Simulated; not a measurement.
Dispersion coefficients C6 (hartree bohr^6) between ground-configuration atoms and ions, from the Casimir-Polder integral (3/pi) of alpha_A(iw) alpha_B(iw). All-electron calculation, scalar-relativistic Kohn-Sham, LDA (Slater exchange, VWN5 correlation), spin-polarised, spherical densities, finite nucleus; open shells are filled with parallel spins first (spin-orbit coupling, left out, can overturn this in heavy ions); Fermi nuclear charge, rms radius of each element as measured or else 0.836 A^(1/3) + 0.57 fm. Program: a radial shooting solver on a logarithmic mesh with Libxc functionals. Response by self-consistent Sternheimer equations with the Hartree and adiabatic LDA kernel, the relativistic mass of each level held fixed and spin-orbit coupling left out. For heavy and open-shell atoms this level of theory can miss by tens of per cent.

| C6 | In2+ | Cs2+ | Bk3+ | Pt | C3+ | Al+ | Au |
|---|---|---|---|---|---|---|---|
| In2+ | 61.51 |  |  |  |  |  |  |
| Cs2+ | 71.55 | 85.38 |  |  |  |  |  |
| Bk3+ | 57.03 | 68.63 | 57.77 |  |  |  |  |
| Pt | 147.0 | 167.5 | 128.7 | 363.6 |  |  |  |
| C3+ | 11.47 | 12.95 | 9.730 | 28.81 | 2.307 |  |  |
| Al+ | 78.65 | 87.27 | 64.30 | 201.5 | 16.26 | 115.9 |  |
| Au | 138.0 | 157.8 | 121.9 | 339.5 | 26.84 | 187.2 | 317.3 |

Static polarisabilities (bohr^3): In2+ ([Kr] 4d10 5s1) 12.71, Cs2+ ([Kr] 4d10 5s2 5p5) 11.70, Bk3+ ([Rn] 5f8) 8.047, Pt ([Xe] 4f14 5d9 6s1) 37.71, C3+ ([He] 2s1) 2.998, Al+ ([Ne] 3s2) 23.31, Au ([Xe] 4f14 5d10 6s1) 34.24. The combination rule 2 Ca Cb / ((alpha_b/alpha_a) Ca + (alpha_a/alpha_b) Cb) gives 81.00 for In2+-Al+, against 78.65 from the integral.

Time and hardware: 7 timed runs behind this needed 0.11 to 1.8 s of wall time each (median 1.1 s), on one thread (processor not recorded).
